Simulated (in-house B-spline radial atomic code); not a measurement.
Configurations of Np⁵⁺, with energies counted from [Rn] (5f5/2)2. Method: Dirac-Hartree-Fock, average of each configuration as written, Fermi nucleus of rms radius 5.74355 fm. Calculated with a B-spline radial code for spherical atoms. Energies include first-order Breit, QED and recoil terms.

Occupations are held fixed; configurations that lie above the ionisation limit could autoionise.

```csv
configuration,E - E(ref) (eV),highest orbital,its <r> (bohr)
[Rn] (5f5/2)1 (5f7/2)1,1.3596,5f7/2,1.217
[Rn] (5f7/2)2,2.1351,5f7/2,1.214
[Rn] (5f7/2)1 (6f5/2)1,37.092,6f5/2,3.506
[Rn] (5f7/2)1 9s1,47.685,9s1/2,7.273
[Rn] (5f5/2)1 (7g7/2)1,53.25,7g7/2,10.03
[Xe] 4f14 (5d3/2)4 (5d5/2)5 (5f5/2)1 (5f7/2)1 6s2 6p6 9s1,152.57,9s1/2,7.259
[Xe] 4f14 (5d3/2)3 (5d5/2)6 (5f5/2)1 (5f7/2)1 6s2 6p6 (7g7/2)1,168.51,7g7/2,10.03
```

Q: Order these further configurations by energy, lowest first.
A. [Rn] (5f7/2)1 (10g7/2)1
B. [Xe] 4f14 (5d3/2)4 (5d5/2)5 (5f5/2)2 6s2 6p6 (10p1/2)1
C. [Xe] 4f14 (5d3/2)3 (5d5/2)6 (5f5/2)1 (5f7/2)1 6s2 6p6 (7p1/2)1
D. [Xe] 4f14 5d10 (5f5/2)1 (5f7/2)1 6s2 (6p1/2)2 (6p3/2)3 (7p1/2)1
E. [Rn] (5f7/2)1 (8g9/2)1

A: D (38.679 eV), E (56.782 eV), A (59.653 eV), C (140.12 eV), B (156.06 eV).

Q: How far above the reference does [Xe] 4f14 (5d3/2)4 (5d5/2)5 (5f7/2)2 6s2 6p6 (10f5/2)1 lie?

A: 164.21 eV; its least bound orbital is 10f5/2 with <r> = 16.08 bohr.

Q: How far above the reference does [Rn] (5f5/2)1 (7d3/2)1 lie?

A: 36.363 eV; its least bound orbital is 7d3/2 with <r> = 4.168 bohr.

Q: How far above the reference does [Rn] (5f5/2)1 8s1 lie?

A: 37.678 eV; its least bound orbital is 8s1/2 with <r> = 4.819 bohr.

Time and hardware: 16 timed runs behind this needed 1.5 to 3.9 s of wall time each (median 1.8 s), on one thread (processor not recorded).
